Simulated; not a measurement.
Reaction (formal exchange of groups at a C–C bond): `C[C@@H](F)[C@@H]1BC1` + `[SiH3]S` → `S[SiH2]C1BC1` + `CCF`

Computed with an electronic-structure code on PBE0-D4/def2-TZVP structures; ΔE is electronic, products minus reactants. CCSD(T)/CBS is the MP2 limit (def2-TZVPP, def2-QZVPP) plus CCSD(T) − MP2 in def2-TZVPP, frozen cores. DFT in def2-TZVPP. B3LYP here is the variant with VWN-RPA as its local correlation; programs differ in this. Each species was taken in one conformer, which may not be the lowest.

```csv
level,ΔE (kcal/mol)
B3LYP,-11.6
SCS-MP2/def2-TZVPP,-11.8
MP2/def2-QZVPP,-12.7
MP2/CBS(def2),-12.9
```

What does CCSD(T)/CBS give? (Estimate.)

The program gave: -11.9 kcal/mol. The listed levels differ from it by 0.3, 0.1, -0.8, -1.0 kcal/mol.

Largest T1 diagnostic among the species: 0.011.

CCSD(T)/CBS has its own doubt, a few kJ/mol and more with outer-core shells, so smaller differences from it don't rank the levels.

Wall-clock times of runs on species here: CCSD(T)/def2-TZVPP single point (4 runs), 8 s to 17 min each. They ran on 2 to 4 threads of Arm Neoverse V1 or Arm Neoverse V2 (where recorded). Some shared hosts; development build.
